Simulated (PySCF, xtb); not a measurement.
Al2(mu-Cl)2(Cl)4 (Al2Cl6), SMILES [Cl][Al]([Cl])[Cl].[Cl][Al]([Cl])[Cl] (of the two monomers; the molecule is their bridged dimer), neutral, multiplicity 1.

xtb with GFN2-xTB at its own geometry gives an orbital gap of 6.69 eV and a dipole moment of 0.01 D.

Coordinates come from a B3LYP-D3(BJ)/def2-SVP optimisation. The isomer is the one that the SMILES or the coordinates give; other isomers of the formula were not compared.

What does B3LYP/def2-TZVP run with PySCF give? (Estimate from the structure and the level; the computed values follow.)

gap 7.83 eV (levels -9.16 and -1.33 eV), dipole 0.00 D.
